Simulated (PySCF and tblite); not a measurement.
Results of a calculation; reference values are marked as such.
2 E/Z isomers of C6H4F6, numbered alike:

```csv
isomer,SMILES,descriptors
A,[CH3:1]/[C:2](=[CH:3]\[C:4]([F:5])([F:6])[F:7])[C:8]([F:9])=[C:10]([F:11])[F:12],2=3 E
B,[CH3:1]/[C:2](=[CH:3]/[C:4]([F:5])([F:6])[F:7])[C:8]([F:9])=[C:10]([F:11])[F:12],2=3 Z
```

Protocol: conformer search, at most 4 conformers an isomer, GFN2-xTB geometries, energies CAM-B3LYP/pcSseg-1 (D3(BJ) added where defined), weights at 298.15 K with GFN2-xTB thermal terms. Programs: PySCF with density fitting and tblite.

Equilibrium rotational constants and dipole components of each isomer's leading conformer, in random order:

| set | A (MHz) | B (MHz) | C (MHz) | abs μa | abs μb | abs μc (D) |
| --- | --- | --- | --- | --- | --- | --- |
| P | 1659 | 487 | 404 | 1.25 | 0.47 | 0.00 |
| Q | 1252 | 732 | 560 | 0.71 | 2.72 | 1.38 |

Task: Match sets and isomers.

Result: P is A (Cs), Q is B (C1).

The whole study took 5.2 min on 1 thread of Arm Neoverse V1, on a host shared with other jobs (rough), peak memory 1.2 GiB, launched as `OMP_NUM_THREADS=1 python ens_run.py task.json out`.
